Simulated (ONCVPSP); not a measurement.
## How hard is this Cu ONCV potential?

Cu (Z = 29), optimised norm-conserving Vanderbilt (ONCV), made with ONCVPSP 4.0.1 (PBE, scalar-relativistic). Core [Ne] 3s2, reference 3p6 3d10 4s1. Waves: 4s: rc 2.05 bohr, ncon 3, nbas 7, qcut 3.3 1/bohr, 3 projectors, debl 1.4 Ha; 3p: rc 0.80 bohr, ncon 3, nbas 8, qcut 12.5 1/bohr, 3 projectors, debl 3.2 Ha; 3d: rc 1.05 bohr, ncon 3, nbas 8, qcut 16.5 1/bohr, 2 projectors, debl 3.6 Ha. Local part: polynomial inside 0.70 bohr (lpopt 5, dvloc0 6 Ha). Core correction: Teter function fitted to the true core (icmod 2), fcfact 0.65.

**Question.** For each optimised wave give the share of its norm inside rc, the residual kinetic energy above qcut (Ha) and the cutoffs (Ha) for errors of 10, 1, 0.1 and 0.01 mHa per electron.

**Answer.**

```csv
wave,norm inside rc,residual KE,10 mHa,1 mHa,0.1 mHa,0.01 mHa
4s,0.250,3.8e-04,2.7,4.7,15.0,34.8
s projector 2,0.257,4.5e-03,5.0,7.4,19.4,48.4
s projector 3,0.131,4.4e-02,6.7,11.9,35.1,57.9
3p,0.627,4.6e-05,34.0,42.0,68.2,326.9
p projector 2,0.048,8.7e-06,27.2,36.8,44.9,76.9
p projector 3,0.040,2.1e-05,30.1,39.5,49.7,95.6
3d,0.627,1.4e-05,78.6,94.5,108.6,269.7
d projector 2,0.064,1.6e-07,74.7,93.4,108.2,119.7
```

The occupied waves need 94 Ha and 109 Ha for 1 and 0.1 mHa. Note: ghosts flagged at negative energy: s at -56.4 eV; no localised positive-energy state flagged. A true bound ghost makes a file unfit for plane-wave use. 2 of 4 tests not solved or not reliable.

The ONCVPSP run behind this took 4.4 s of wall time on one thread (processor not recorded).
